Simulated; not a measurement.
The thorium ion Th4+, 86 electrons, occupied as [Hg] 6p5.75 6d0.25 (fractional occupations, a model configuration). Calculated with a radial shooting solver on a logarithmic mesh with Libxc functionals: scalar-relativistic Kohn-Sham, exchange-only LDA, spin-polarised, spherical densities, point nucleus; open shells are filled with parallel spins first (spin-orbit coupling, left out, can overturn this in heavy ions).

Radial electron density D(r) = 4 pi r^2 rho(r):

r (bohr)  D(r) (e/bohr)    spin D(r)
0.002955          70.82   -0.0000372
0.004005          92.37  -0.00000386
0.005427          112.7     0.000107
0.007355          126.4     0.000393
0.009968          128.3      0.00102
0.01351           119.8      0.00222
0.01831           113.6      0.00407
0.02462           127.2      0.00600
0.03336           159.6      0.00661
0.04521           175.4      0.00476
0.06128           152.5      0.00411
0.08305           140.3       0.0112
0.1126            165.7       0.0160
0.1525            146.3      0.00275
0.2067            101.9       0.0101
0.2779            116.6       0.0352
0.3767            98.72      0.00457
0.5105            49.22       0.0334
0.6919            36.11       0.0776
0.9377            23.53      0.00764
1.271             11.76        0.115
1.722             7.102        0.296
2.334             2.735        0.240
3.138            0.4654       0.0894
4.253           0.02956       0.0138
5.764         0.0008074     0.000676

D(r) has 4 maxima, at r = 0.00898, 0.0438, 0.122, 0.304 bohr, and minima at 0.0179, 0.0773, 0.217 bohr, inside which lie 1.85, 10.88, 30.17 electrons.

The calculation behind this took 0.37 s (wall time) on one thread (processor not recorded).
